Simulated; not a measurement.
`B[CH]([InH2])I` + H–F → `[F][InH2]` + `BCI` at 700 K and 1 bar (ligand exchange at the In–C bond).

Calculated with an electronic-structure code (gas phase, PBE0-D4/def2-TZVP geometries, no zero-point term in ΔE). CCSD(T)/CBS adds triple-zeta CCSD(T) − MP2 to the extrapolated MP2 energy (def2 sets, frozen cores). This one scheme is used for every species. def2 core potentials past Kr. For I, In outer-core shells are correlated without core-valence functions, which leaves a few kJ/mol of doubt a bond. Close contacts that the SMILES don't draw, and that count in the energies: I···B 2.51 Å in `B[CH]([InH2])I`; I···B 2.50 Å in `BCI`.

| species | CCSD(T)/CBS energy (Eh) | H − E (kJ/mol) | S (J/(mol·K)) |
| --- | --- | --- | --- |
| `B[CH]([InH2])I` | -553.06889 | 205.2 | 481.4 |
| H–F | -100.39570 | 45.2 | 198.5 |
| `[F][InH2]` | -290.81142 | 72.4 | 317.2 |
| `BCI` | -362.68061 | 175.5 | 362.1 |

H − E and S are ideal-gas, rigid-rotor, harmonic terms from PBE0-D4/def2-TZVP, for one conformer and one mirror image of each species. 1 Eh = 2625.50 kJ/mol, R = 8.31446 J/(mol·K).

By hand: ΔE, ΔH, ΔS and ΔG.

ΔE = (-290.81142) + (-362.68061) − (-553.06889) − (-100.39570) = -0.02744 Eh = -72.0 kJ/mol. Δ(H − E) = 72.4 + 175.5 − 205.2 − 45.2 = -2.5, so ΔH = -74.5 kJ/mol. ΔS = 317.2 + 362.1 − 481.4 − 198.5 = -0.6 J/(mol·K). ΔG = -74.5 − 700 × (-0.6)/1000 = -74.1 kJ/mol.

By hand: the equilibrium constant, and the temperature at which ΔG would vanish if ΔH and ΔS stayed fixed.

log₁₀ K = −ΔG/(RT ln 10) = 5.5. ΔG = 0 at ΔH/ΔS = 124167 K, far beyond where these terms or the molecules hold.

The number of gas molecules stays the same, so ΔS is small and ΔH decides. A doubt of 5 kJ/mol in ΔE shifts log₁₀ K by 0.4 here. Other conformers and mirror images would add mixing entropy, several J/(mol·K) or more a flexible species. These are equilibria of isolated gas molecules and say nothing of rates. Largest T1 diagnostic: 0.016 (customary marks: 0.02 for closed shells, 0.045 for open ones).

Wall times of runs on species here (2 to 9 atoms): PBE0-D4/def2-TZVP relaxation (4 runs), 0.76 to 38 s each; PBE0-D4/def2-TZVP vibrational analysis (4 runs), 1.2 s to 2.2 min each. They ran on 2 to 4 threads of AMD EPYC 7B13 or Arm Neoverse V2 (where recorded). Some hosts were shared, and the program was a development build.
